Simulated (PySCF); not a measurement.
Compounds:

A. `O=C[C@@]1([SiH3])C[C@H]1N[SiH3]`
B. SMILES FC(F)(F)[SiH2]OCC[SiH3]
C. SMILES [H]/N=C\[C@@H](O[SiH3])[C@H]1C[SiH2]1
D. SMILES FC(F)O[C@@H]([SiH3])[C@H](F)[SiH3]
E. `O=C(C/C=C\[SiH3])N[SiH3]`

Spectrum 1. $^{13}$C{$^{1}$H} NMR (computed): δ 177.5 (C), 160.4 (CH), 125.6 (CH), 47.6 (CH2).

Spectrum 2. $^{13}$C{$^{1}$H} NMR (computed): δ 138.6 (C), 67.3 (CH2), 16.3 (CH2).

Spectrum 3. $^{13}$C{$^{1}$H} NMR (computed): δ 126.4 (CH), 97.9 (CH), 74.6 (CH).

Spectrum 4. $^{13}$C{$^{1}$H} NMR (computed): δ 173.5 (CH), 82.7 (CH), 17.6 (CH), -0.5 (CH2).

Spectrum 5. $^{13}$C{$^{1}$H} NMR (computed): δ 211.8 (CH), 49.4 (CH), 29.1 (C), 23.8 (CH2).

PySCF 2.14 calculation with shieldings: GIAO PBE0/pcSseg-1 and GFN2-xTB geometry; a single conformation, in vacuum, no relativistic terms, rapidly exchanging positions averaged.

References, each an isolated molecule treated in the same way: $^{13}$C vs TMS. Splittings of carbon signals by F and P are missing where no couplings were computed. Acid and N–H amide carbonyl carbons lie up to 10 ppm further downfield in solution (hydrogen bonding). Shifts are as computed. Against solution values, carbons near 30 ppm lie about +3 ppm off and those near 130 ppm about +5 ppm. Of 1309 compounds with measured shifts, 239 miss one by over three times the rms of a fit or turn the order of signals round; such compounds aren't used in these exercises.

Task: Match each spectrum to its structure.

Result: 1–E, 2–B, 3–D, 4–C, 5–A.

- Spectrum 1 (E): 4 $^{13}$C signals; δC 177.5 is an amide carbonyl carbon; δC 160.4 is an alkene CH.
- Spectrum 2 (B): 3 $^{13}$C signals; δC 138.6 is a CF3 carbon; δC 67.3 is an sp3 CH2 bonded to O.
- Spectrum 3 (D): 3 $^{13}$C signals; δC 126.4 is an sp3 CH bonded to 2 F and O; δC 97.9 is an sp3 CH bonded to F and Si.
- Spectrum 4 (C): 4 $^{13}$C signals; δC 82.7 is an sp3 CH bonded to O; δC 17.6 is a three-membered-ring carbon.
- Spectrum 5 (A): 4 $^{13}$C signals; δC 211.8 is an aldehyde carbonyl carbon; δC 49.4 is a three-membered-ring carbon.

Cost: 5 timed runs behind this (PBE0/pcSseg-1 NMR shielding; inputs of 18 to 19 atoms) took 33 to 73 s of wall time each (median 52 s), on one thread of various Arm Neoverse processors. The hosts were shared with other jobs.
